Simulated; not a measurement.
Input:

Input:
```yaml
crystal:
  periodic: [false, false, false]
  atoms:
    - {symbol: C, position_ang: [2.68642645, -0.06854834, -0.53565419]}
    - {symbol: C, position_ang: [1.18743575, -0.22198390, -0.78057244]}
    - {symbol: C, position_ang: [0.35289829, 0.21444340, 0.37929844]}
    - {symbol: C, position_ang: [-1.03608560, 0.11970830, 0.44277417]}
    - {symbol: C, position_ang: [-1.73170659, 0.55226054, 1.55180452]}
    - {symbol: C, position_ang: [-1.78952248, -0.46765939, -0.72698434]}
    - {symbol: H, position_ang: [2.94362940, 0.97296745, -0.33106268]}
    - {symbol: H, position_ang: [3.26504845, -0.39260394, -1.40182686]}
    - {symbol: H, position_ang: [3.00436173, -0.66400631, 0.32279013]}
    - {symbol: H, position_ang: [0.96219459, -1.26668208, -1.03104438]}
    - {symbol: H, position_ang: [0.90512765, 0.34597748, -1.67775578]}
    - {symbol: H, position_ang: [0.86914445, 0.64358654, 1.23214816]}
    - {symbol: H, position_ang: [-2.80913573, 0.48150023, 1.60671375]}
    - {symbol: H, position_ang: [-1.21466754, 0.97659053, 2.40264903]}
    - {symbol: H, position_ang: [-2.86276690, -0.47120929, -0.54240791]}
    - {symbol: H, position_ang: [-1.47559290, -1.49584616, -0.92249879]}
    - {symbol: H, position_ang: [-1.60401802, 0.10040198, -1.64170155]}
basis:
  gaussian:
    orbitals: STO-3G
magnetization: {spin_polarized: true, initial_magnetization: 1}
correlation: {method: ccsd_t, electrons: outside_noble_gas}
```

Q: What final total energy does it print?

A: -231.19034 Eh (CCSD(T)/STO-3G). The basis has 41 functions.

It need not be the lowest isomer of its formula.

The determinant is spin-contaminated: <S^2> is 1.07 against 0.75 for a pure state.
